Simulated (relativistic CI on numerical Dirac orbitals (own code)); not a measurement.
# The 51-electron sequence from Lu²⁰⁺ to Th³⁹⁺

Calculated at this level of theory: Dirac-Coulomb-Breit CI, KLI orbitals optimised for each configuration, QED by a radiative potential, unscaled Slater integrals (own radial code, finite nucleus).

Configurations in the expansion (outside the closed core [Kr] 4d10): 4f³5s², 4f⁵, 5s²5p³, 4f5s²5p², 4f⁴5s, 4f²5s²5p, 4f5s²5d². Levels of other configurations are missing.

Energies above each ion's lowest level, in cm⁻¹. Levels are followed by their leading LS label, which can pass from one level to another where the coupling changes.

```csv
Ion,4f⁵ ⁶H°5/2,4f⁵ ⁶H°7/2,4f⁵ ⁶H°9/2,4f⁵ ⁶H°11/2,4f⁵ ⁶F°1/2
Lu²⁰⁺,0.0,5752.0,11627.6,17289.9,19453.0
Hf²¹⁺,0.0,6740.4,13461.2,19788.7,21110.5
Ta²²⁺,0.0,7871.6,15521.9,22547.9,22930.2
W²³⁺,0.0,9163.1,17831.3,25584.7,24931.0
Re²⁴⁺,0.0,10633.1,20411.1,28914.8,27132.2
Os²⁵⁺,0.0,12300.2,23282.3,32551.4,29553.0
Ir²⁶⁺,0.0,14182.5,26464.2,36503.9,32211.6
Pt²⁷⁺,0.0,16297.6,29974.0,40777.7,35125.0
Au²⁸⁺,0.0,18661.7,33825.5,45372.8,38308.4
Hg²⁹⁺,0.0,21289.5,38029.1,50284.2,41774.6
Tl³⁰⁺,0.0,24193.7,42591.2,55502.1,45534.6
Pb³¹⁺,0.0,27385.8,47514.6,61013.5,49597.0
Bi³²⁺,0.0,30875.5,52798.3,66803.8,53969.0
At³⁴⁺,0.0,38781.9,64429.4,79167.6,63664.5
Rn³⁵⁺,0.0,43214.3,70764.2,85723.6,68998.3
Fr³⁶⁺,61379.5,47975.7,77434.7,92524.4,74662.0
Ra³⁷⁺,66372.3,53073.6,84434.6,99573.9,80661.1
Ac³⁸⁺,71734.3,58515.5,91758.0,106879.6,87001.0
Th³⁹⁺,77472.8,64310.0,99402.6,114453.5,93688.8
```

The lowest level keeps the configuration 4f⁵ and J = 5/2 throughout.

Between Z = 87 and 90 the energy of 4f⁵ ⁶H°5/2 follows a local power law Z^6.9. For orientation: electrostatic splittings inside a shell grow about linearly with the screened charge, excitations that change n as its square, and fine structure as its fourth power; written in Z itself the exponents are larger, since the screened charge grows faster in proportion.

Cost: 19 timed runs behind this needed 0.36 to 0.45 s of wall time each (median 0.41 s), on one thread (processor not recorded).
